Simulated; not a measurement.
`[Cl][Al]([Br])[Br]` + `F[CH2][SnH2][SH]` → `[SH][Al]([Cl])[Br]` + `F[CH2][SnH2][Br]`  (redistribution)

Calculated with an electronic-structure code (gas phase, PBE0-D4/def2-TZVP geometries, no zero-point term in ΔE). CCSD(T)/CBS adds triple-zeta CCSD(T) − MP2 to the extrapolated MP2 energy (def2 sets, frozen cores). Elements past krypton have def2 core potentials. For Br, Sn outer-core shells are correlated without core-valence functions, which leaves a few kJ/mol of doubt a bond. Scalar relativity is left out up to krypton. One conformer a species, not always the lowest.

`[Cl][Al]([Br])[Br]`:

Cartesian coordinates in Å:
```
Cl 1.557 0.589 1.293
Al 0.026 0.010 0.022
Br 0.163 0.465 -2.154
Br -1.746 -1.063 0.839
```

`F[CH2][SnH2][SH]`:

```xyz
9

F    -0.402    1.933    0.331
C     0.698    1.090    0.346
Sn    0.148   -0.792   -0.580
S    -1.645   -1.708    0.730
H     0.995    0.926    1.384
H     1.516    1.577   -0.192
H    -0.366   -0.522   -2.186
H     1.414   -1.933   -0.505
H    -2.358   -0.571    0.671
```

`[SH][Al]([Cl])[Br]`:

```xyz
5

S     1.076   -1.180    0.693
Al   -0.217    0.101   -0.469
Cl   -0.505   -0.339   -2.479
Br   -1.235    1.870    0.448
H     0.881   -0.452    1.807
```

`F[CH2][SnH2][Br]`:

```xyz
8

F    -1.496   -1.340    0.533
C    -0.470   -1.034   -0.337
Sn    0.291    0.951    0.078
Br    1.995    0.683    1.866
H    -0.849   -1.088   -1.361
H     0.333   -1.764   -0.209
H     1.111    1.612   -1.264
H    -0.915    1.980    0.694
```

```
             species  MP2/def2-SVP energy (Eh)
`[Cl][Al]([Br])[Br]`               -5846.26522
  `F[CH2][SnH2][SH]`                -751.41193
`[SH][Al]([Cl])[Br]`               -3672.03164
  `F[CH2][SnH2][Br]`               -2925.64634
```

Work out ΔE.

ΔE = (-3672.03164) + (-2925.64634) − (-5846.26522) − (-751.41193) = -0.00083 Eh = -2.2 kJ/mol. CCSD(T)/CBS gives -2.6 kJ/mol.

What do rigid-rotor, harmonic-oscillator terms from PBE0-D4/def2-TZVP frequencies (298.15 K, 1 bar) make of the CCSD(T)/CBS value? (An estimate is asked.)

Computed: ΔZPE = +0.8 kJ/mol, ΔH = -2.2 kJ/mol, ΔS = 4 J/(mol·K), ΔG = -3.3 kJ/mol. Modes under 50 cm⁻¹ make the entropy rough.

Largest T1 diagnostic among the species: 0.012.

Leaving LDA and LC-ωPBE aside and taking each functional with its dispersion term where it has one, the values, not all of them listed here, spread over 2.8 kJ/mol, from B97M-V to PBE-QIDH. In def2-TZVPP, CCSD(T) changes the Hartree–Fock value by +6.2 kJ/mol (the triples alone add +0.5 kJ/mol) and MP2 changes it by +7.7 kJ/mol.

Wall times of runs on species here (4 to 9 atoms): LC-wPBE/def2-TZVPP single point (3 runs), 2.1 to 4.1 s each on 2 to 4 threads; PBE0-D4/def2-TZVPP single point (4 runs), 2.4 to 8.6 s each on 2 to 4 threads; CCSD(T)/def2-SVP single point (4 runs), 4.4 to 9.6 s each on 2 to 4 threads; PBE0-D4/def2-TZVP relaxation (4 runs), 25 s to 2 min each on 2 to 4 threads; CCSD(T)/def2-TZVPP single point (4 runs), 5 s to 3.5 min each on 2 to 4 threads, plus one NVIDIA H100 GPU for one of the runs; PBE0-D4/def2-TZVP vibrational analysis (4 runs), 1.8 to 5 min each on 2 to 4 threads. The processor was Arm Neoverse V2 (where recorded). Some hosts and some GPUs were shared with other jobs. The program was a development build.
